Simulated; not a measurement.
Results of a calculation; reference values are marked as such.
All-electron atom: Ge I in [Ar] 3d10 4s2 4p(up 1, down 1) (spins set by hand, not the high-spin state). Code: a radial shooting solver on a logarithmic mesh with Libxc functionals. Model: non-relativistic Kohn-Sham, TPSS, spin-polarised, spherical densities, point nucleus; meta-GGA in the generalised Kohn-Sham scheme.

Normalised radial functions P(r) = r R(r), r in bohr:

r,4s,4p
0.002073,0.0233,0.0003
0.002375,0.0264,0.0004
0.002743,0.0302,0.0005
0.003143,0.0341,0.0007
0.003601,0.0385,0.0009
0.004158,0.0436,0.0012
0.004764,0.0490,0.0016
0.005458,0.0548,0.0021
0.006303,0.0616,0.0027
0.007222,0.0684,0.0035
0.00834,0.0760,0.0046
0.009555,0.0834,0.0059
0.01095,0.0910,0.0076
0.01264,0.0990,0.0099
0.01448,0.1060,0.0126
0.01659,0.1123,0.0160
0.01916,0.1174,0.0205
0.02196,0.1204,0.0258
0.02536,0.1206,0.0325
0.02905,0.1172,0.0403
0.03328,0.1096,0.0494
0.03844,0.0958,0.0606
0.04404,0.0768,0.0727
0.05086,0.0497,0.0868
0.05827,0.0176,0.1009
0.06676,-0.0202,0.1151
0.0771,-0.0647,0.1292
0.08833,-0.1082,0.1401
0.1012,-0.1494,0.1467
0.1169,-0.1849,0.1470
0.1339,-0.2051,0.1385
0.1546,-0.2058,0.1180
0.1772,-0.1823,0.0866
0.203,-0.1330,0.0434
0.2344,-0.0541,-0.0135
0.2686,0.0396,-0.0740
0.3077,0.1413,-0.1354
0.3553,0.2413,-0.1930
0.4071,0.3111,-0.2319
0.4702,0.3414,-0.2480
0.5387,0.3178,-0.2336
0.6171,0.2404,-0.1884
0.7127,0.1064,-0.1093
0.8165,-0.0558,-0.0103
0.943,-0.2450,0.1115
1.08,-0.4188,0.2329
1.238,-0.5681,0.3504
1.429,-0.6828,0.4606
1.638,-0.7409,0.5435
1.876,-0.7466,0.5990
2.167,-0.6994,0.6232
2.483,-0.6158,0.6138
2.867,-0.5010,0.5722
3.285,-0.3826,0.5069
3.763,-0.2701,0.4249
4.346,-0.1709,0.3326
4.979,-0.1018,0.2505
5.705,-0.0553,0.1786
6.588,-0.0259,0.1166
7.548,-0.0112,0.0721
8.717,-0.0039,0.0394
9.987,-0.0013,0.0202

4s: eigenvalue -11.509 eV, 3 radial nodes at r = 0.0622, 0.254, 0.781 bohr, <r> = 2.16 bohr, 90 % of the charge inside 3.26 bohr. 4p: eigenvalue -3.925 eV, 2 radial nodes at r = 0.227, 0.827 bohr, <r> = 2.88 bohr, 90 % of the charge inside 4.53 bohr.

Cost: the calculation behind this took 0.12 s (wall time) on one thread (processor not recorded).
